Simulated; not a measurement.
Results at the PBE0-D4/def2-TZVP geometry: size of the dipole moment (PBE/def2-TZVPP) 0.81 D; HOMO–LUMO gap (PBE0/def2-TZVPP) 5.64 eV; LUMO energy (ωB97M-V/def2-TZVPP) 1.11 eV.

(1) Which molecule gave them?
A. `[SiH2]1[SiH2]S1`
B. `C1=C[Se][SiH2][SiH2]1`
C. `[SiH3]C1=C[Se][SiH2]1`
D. `C=C=C(F)CC`

Answers

(1) B. The others give `C=C=C(F)CC`: 1.55, 6.74, 1.83; `[SiH3]C1=C[Se][SiH2]1`: 0.38, 5.51, 1.01; `[SiH2]1[SiH2]S1`: 1.29, 6.88, 1.27.

Wall-clock times of runs on species here: PBE0-D4/def2-TZVP relaxation (4 runs), 6 s to 3.5 min each. They ran on 2 to 4 threads of various Arm Neoverse and Intel Xeon processors. Shared hosts; development build.
